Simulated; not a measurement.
Harmonic frequencies (cm⁻¹) at PBE0-D4/def2-TZVP from the program: 170, 266, 339, 387, 438, 644, 654, 720, 805, 883, 908, 942, 1033, 1244, 1638, 2284, 3215, 3908.

Each molecule was computed in one conformer, which needn't be the lowest.

Q: Which molecule is it?
A. `N=[C](O)[AlH2]`
B. `C#CO[SiH2]F`
C. `O[SiH]1C=C1F`
D. `F[SiH]1C=CO1`

A: C.

Wall times of runs on species here: PBE0-D4/def2-TZVP vibrational analysis (4 runs), 99 s to 4.3 min each. They ran on 2 threads of various Arm Neoverse and Intel Xeon processors. Shared hosts; development build.
